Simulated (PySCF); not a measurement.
Radial density of Ds⁷¹⁺ (darmstadtium, charge +71)

B3LYP, [Kr] 4d3, high-spin 4F determinant. Computed with PySCF 2.14 in an uncontracted even-tempered set (17 s from 13 bohr⁻², ratio 2.5; 14 p from 17 bohr⁻², ratio 2.5; 8 d from 17 bohr⁻², ratio 2.5; 4 f from 70 bohr⁻², ratio 2.7; 3 g from 100 bohr⁻², ratio 2.7), with the spin-free X2C one-electron Hamiltonian (Gaussian nucleus).

| r (bohr) | 4πr²ρ (e/bohr) | 4πr²(ρα − ρβ) |
| --- | --- | --- |
| 0.0149 | 151.1 | 0.0792 |
| 0.0251 | 216.3 | 0.7084 |
| 0.0422 | 198.0 | 3.7596 |
| 0.0710 | 182.8 | 7.2851 |
| 0.119 | 163.0 | 0.1500 |
| 0.201 | 76.22 | 14.1585 |
| 0.338 | 22.66 | 6.3195 |
| 0.568 | 0.1617 | 0.0678 |

Densities and radii are taken from the X2C orbitals without a picture-change correction, which distorts them close to the nucleus.

Spin-orbit coupling is strong in this species (close to jj coupling), so the high-spin LS determinant is a model state, not a physical level.

Time and hardware: the PySCF run behind this took 3.4 s (wall time) on one thread of Intel Xeon 6975P-C. The host was shared, so the time is rough. Work shared with other runs, such as the integrals, isn't counted.
